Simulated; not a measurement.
Cartesian coordinates (Å):
```xyz
12

C      1.5570    -0.3749    -0.2038
C      0.5481     0.6406    -0.6328
C     -0.7225     0.6729    -0.2681
C     -1.3898    -0.3050     0.6456
F     -2.7220     0.0508     0.8101
H      1.1366    -1.1295     0.4596
H      1.9816    -0.8887    -1.0690
H      2.3895     0.1024     0.3179
H      0.9058     1.4141    -1.3035
H     -1.3759     1.4550    -0.6364
H     -0.9342    -0.3174     1.6384
H     -1.3741    -1.3202     0.2421
```
Charge 0, multiplicity 1.

The numbers are results of frozen-core CCSD(T)/cc-pVTZ // CAM-B3LYP-D3(BJ)/def2-TZVP run with an electronic-structure code, not measurements.

* **HF energy**: -255.05086 Ha
* **MP2 correlation energy**: -0.92072 Ha

Q: Estimate the CCSD correlation energy, the (T) correction, the total energy and the T1 diagnostic.

A: 
```
Property                        Result
-----------------------  -------------
CCSD correlation energy    -0.96039 Ha
(T) correction             -0.03717 Ha
CCSD(T) total energy     -256.04843 Ha
T1 diagnostic                    0.010
```
